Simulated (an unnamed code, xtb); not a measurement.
**C4H6Li+: which of two structures lies lower**

We compare a, a singlet given by its coordinates, with b, a singlet given by its coordinates. Both are isolated ions in the gas phase, relaxed with PBE0-D3(BJ)/def2-SVP.

a (Å):

```yaml
atoms:
  - { symbol: C, position_ang: [-0.7854, -0.0633, 0.3053] }
  - { symbol: C, position_ang: [-1.4522, -0.3076, 1.4513] }
  - { symbol: C, position_ang: [1.2767, 0.6974, -0.8489] }
  - { symbol: C, position_ang: [0.4845, 0.6664, 0.2416] }
  - { symbol: Li, position_ang: [0.8987, -1.4836, 0.7377] }
  - { symbol: H, position_ang: [-1.1998, -0.4280, -0.6454] }
  - { symbol: H, position_ang: [2.2198, 1.2505, -0.8491] }
  - { symbol: H, position_ang: [0.9816, 0.2171, -1.7896] }
  - { symbol: H, position_ang: [-2.3943, -0.8623, 1.4520] }
  - { symbol: H, position_ang: [0.7938, 1.2100, 1.1457] }
  - { symbol: H, position_ang: [-1.1054, 0.0850, 2.4148] }
```

Close contacts (Å): C1–C2 1.35, C1–C4 1.47, C1–Li5 2.25, C3–C4 1.35, C4–Li5 2.25, C1–H6 1.10, C2–H9 1.09, C2–H11 1.10, C3–H7 1.09, C3–H8 1.10, C4–H10 1.10.

b (Å):

| atom | x (Å) | y (Å) | z (Å) |
| --- | --- | --- | --- |
| C | 1.2383 | 0.1822 | -0.4061 |
| C | 1.3197 | -0.5805 | -1.5153 |
| C | 0.0365 | 0.3685 | 0.4292 |
| C | -1.2330 | 0.1008 | 0.0636 |
| Li | -0.2200 | 1.5014 | -1.5316 |
| H | 2.1413 | 0.7022 | -0.0650 |
| H | 0.4928 | -1.2113 | -1.8642 |
| H | 2.2560 | -0.6508 | -2.0755 |
| H | 0.2106 | 0.8005 | 1.4207 |
| H | -1.4925 | -0.3670 | -0.8993 |
| H | -2.0666 | 0.2684 | 0.7500 |

Close contacts (Å): C1–C2 1.35, C1–C3 1.48, C1–Li5 2.27, C2–Li5 2.59, C3–C4 1.35, C3–Li5 2.28, C4–Li5 2.35, C1–H6 1.10, C2–H7 1.10, C2–H8 1.09, C3–H9 1.10, C4–H10 1.10, C4–H11 1.09.

Energies in hartree; the thermal terms are from PBE0-D3(BJ)/def2-SVP harmonic frequencies (ideal gas, rigid rotor, one conformer each, 298.15 K, 1 atm) and include the zero-point energy:

```
                              a           b
E, CCSD(T)/def2-SVP  −162.687894  −162.684484
    E, MP2/def2-SVP  −162.620532  −162.617214
  E, MP2/def2-TZVPP  −162.939582  −162.936772
  zero-point energy     0.087127     0.087009
       H(298 K) − E     0.094242     0.094183
       G(298 K) − E     0.059160     0.058277
```

Q: Correct the CCSD(T) difference for the basis set by the MP2 change, then work out ΔE, ΔE₀, ΔH and ΔG for a → b in kcal/mol (1 Eh = 627.51 kcal/mol) and the equilibrium ratio [b]/[a].

A: 1. Differences b − a: CCSD(T) +0.003410, MP2 in the small set +0.003318, MP2 in the large set +0.002810 Eh.
2. ΔE = +0.003410 + (+0.002810 − (+0.003318)) = +0.002902 Eh = +1.82 kcal/mol.
3. ΔE₀ = ΔE + ΔZPE = +0.002902 + (−0.000118) Eh = +1.75 kcal/mol.
4. ΔH = ΔE + (−0.000059) Eh = +1.78 kcal/mol.
5. ΔG = ΔE + (−0.000883) Eh = +1.27 kcal/mol, so ΔS = (ΔH − ΔG)/T = +7.3 J/(mol K).
6. kT = 0.9442 mEh, so K = [b]/[a] = exp(−ΔG/kT) = exp(−2.14) ≈ 0.12.

Structure a is favoured at this temperature. An error of 1 kcal/mol in ΔG would change K by a factor of 5.4. Mirror images and further conformers aren't counted.

Other levels gave ΔE = +2.2 (PBE0-D3(BJ)/def2-SVP); +3.0 (HF/def2-SVP); +2.1 (MP2/def2-SVP); +2.1 (CCSD(T)/def2-SVP) kcal/mol. The correlated steps freeze 4 core orbitals; the last core shell of Li is correlated, in a basis made for valence electrons. Programs: unnamed code.

The unnamed code was a development build.
